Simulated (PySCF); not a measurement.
C3H8GeO, SMILES C/C=C/[O][GeH3].

Geometry optimised at B3LYP-D3(BJ)/def2-SVP. The structure was generated by enumeration; whether it is a known compound was not checked. Other conformers were not sampled.

Two levels are set side by side: TDA-PBE/def2-SVPD (PySCF) and TDA-B3LYP/def2-SVPD (PySCF). Vertical, same geometry. The lowest singlet is HOMO→LUMO 99 % with PBE and HOMO→LUMO 98 % with the other functional; states are paired by order. Differences are taken from unrounded values.

```json
[
 {"quantity": "lowest singlet excitation (eV)", "TDA-B3LYP": "4.82", "TDA-PBE": "4.25", "TDA-PBE minus TDA-B3LYP": "-0.57"},
 {"quantity": "lowest triplet excitation (TDA) (eV)", "TDA-B3LYP": "4.07", "TDA-PBE": "4.03", "TDA-PBE minus TDA-B3LYP": "-0.04"},
 {"quantity": "first bright state (f over 0.05) (eV)", "TDA-B3LYP": "6.13", "TDA-PBE": "5.75", "TDA-PBE minus TDA-B3LYP": "-0.38"},
 {"quantity": "its oscillator strength", "TDA-B3LYP": "0.06", "TDA-PBE": "0.08", "TDA-PBE minus TDA-B3LYP": "0.02"}
]
```

A lower first singlet is the usual sign of a functional without exact exchange. Differences between two approximate levels are no errors against the true value.

Rough cost on one machine, each run with all the roots and properties that it gave: TDA-B3LYP against TDA-PBE about 2 times.
